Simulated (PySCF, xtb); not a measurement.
Ga(Me)3(NH3) (C3H12GaN), SMILES N.[CH3][Ga]([CH3])[CH3] (of its parts, which are bonded in the computed structure), neutral, multiplicity 1.

Harmonic wavenumbers (cm⁻¹) from xtb 6.7.1 with GFN2-xTB at its own minimum, in rising order: 54, 90, 93, 96, 106, 106, 126, 126, 133, 251, 352, 353, 456, 518, 518, 545, 584, 584, 639, 653, 653, 1186, 1306, 1307, 1312, 1467, 1467, 1475, 1480, 1484, 1484, 1499, 1499, 2919, 2924, 2925, 2925, 2928, 2929, 2943, 2947, 2947, 3379, 3405, 3405.

### Question
What does PBE-D3(BJ)/def2-SVP run with PySCF give at its own minimum? (Estimate from the structure and the level; the computed values follow.)

### Answer
66, 92, 96, 96, 121, 121, 141, 141, 150, 298, 494, 494, 498, 542, 542, 606, 658, 658, 709, 726, 726, 1119, 1163, 1163, 1170, 1381, 1381, 1385, 1393, 1393, 1393, 1575, 1575, 2955, 2955, 2957, 3049, 3050, 3050, 3051, 3051, 3052, 3388, 3518, 3518. Paired by order, the mean absolute difference is 70 cm⁻¹ and the zero-point energies are 86.6 and 88.1 kcal/mol.
